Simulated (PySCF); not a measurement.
Structure problem from calculated spectra and properties.

Formula: C5H10O3.

* Dipole: 1.44 D [PBE0/def2-SVPD]
* 1H NMR: chemical shifts (computed TMS as zero) by class: 5.24 (1 H), 5.14 (1 H), 5.09 (1 H), 4.44 (1 H), 3.60 (3 H), 1.16 (3 H) ppm [GIAO PBE0/pcSseg-1]
* Rotational structure: rotational constants A, B, C: 3.188, 1.915, 1.370 GHz [GFN2-xTB]
* UV, first state: lowest singlet excitation: 7.13 eV (174 nm, f = 0.009) [TDDFT PBE0/def2-SVPD]
* Polarisability: 70.9 au [PBE0/def2-SVPD]
* Triplet: lowest triplet excitation (Tamm–Dancoff): 7.01 eV [TDA PBE0/def2-SVPD]
* UV, strongest line: among the 6 lowest singlet transitions: S6 at 8.00 eV (155 nm, f = 0.027) [TDDFT PBE0/def2-SVPD]
* NMR, other nuclei: isotropic shieldings of nuclei other than C and H, by class: 211 (1 O), 239 (1 O), 275 (1 O) ppm [GIAO PBE0/pcSseg-1]
* 13C NMR: chemical shifts (computed TMS as zero) by class: 107.0 (1 C), 96.1 (1 C), 80.3 (1 C), 57.9 (1 C), 15.4 (1 C) ppm [GIAO PBE0/pcSseg-1]

Gas-phase values; electronic properties from PySCF, density fitting. Levels stand in brackets. NMR shifts are as computed; neighbouring signals can stand in another order in a measured spectrum. Isolated species at its GFN2-xTB geometry (one conformer only). NMR values are class means; diastereotopic atoms form classes of their own.

Problem. Propose a structure and show how it fits.

Solution. Numbering: `[CH3:1][O:2][C@@H:3]1[O:4][CH2:5][O:6][C@@H:7]1[CH3:8]`. Its formula, C5H10O3, gives 1 degree of unsaturation: 1 ring and 0 π bonds in the structure found. 5 carbons fall into 5 classes; from least to most shielded: sp3 carbon bearing two oxygens [C3] (107.0 ppm), sp3 carbon bearing two oxygens [C5] (96.1 ppm), ring sp3 carbon bound to oxygen [C7] (80.3 ppm), methoxy carbon [C1] (57.9 ppm), methyl carbon [C8] (15.4 ppm). Hydrogen classes from least to most shielded: 1 H on an sp3 carbon bearing two oxygens, C5 (5.24 ppm), 1 H on an sp3 carbon bearing two oxygens, C5 (5.14 ppm), 1 H on an sp3 carbon bearing two oxygens, C3 (5.09 ppm), 1 H on an sp3 carbon bound to oxygen, C7 (4.44 ppm), 3 H on a methoxy carbon, C1 (3.60 ppm, a mean of values up to 0.7 ppm apart in this geometry), 3 H on a methyl carbon, C8 (1.16 ppm, a mean of values up to 0.9 ppm apart in this geometry). The other shieldings belong to: 211 ppm, cyclic ether oxygen [O4]; 239 ppm, cyclic ether oxygen [O6]; 275 ppm, ether oxygen [O2]. The optimised geometry has point group C1 and is an asymmetric top. Structure: `[C@@H]1(C)[C@@H](OCO1)OC`. Computed isomers that give other values at the same levels: `COCOCC(C)=O` (13C chemical shifts (computed TMS as zero) by class: 214.8 (1 C), 98.7 (1 C), 75.5 (1 C), 56.5 (1 C), 22.7 (1 C) ppm); `COCCC(=O)OC` (13C chemical shifts (computed TMS as zero) by class: 178.8 (1 C), 72.9 (1 C), 61.6 (1 C), 53.6 (1 C), 37.5 (1 C) ppm); `CO[C@H](C)OC(C)=O` (13C chemical shifts (computed TMS as zero) by class: 176.7 (1 C), 97.3 (1 C), 59.1 (1 C), 23.4 (1 C), 23.4 (1 C) ppm). The assignments are read from this structure; whether some other isomer fits the data as well wasn't checked. The mirror image fits equally.

Wall-clock times with 18 atoms in the input: PBE0/pcSseg-1 NMR shielding (4 runs), 28 to 43 s each; TDDFT PBE0/def2-SVPD, 53 s. They ran on one thread of Arm Neoverse N1 or Intel Xeon Platinum 8488C (where recorded). This isn't a like-for-like benchmark. Some hosts were shared, so the times are rough.
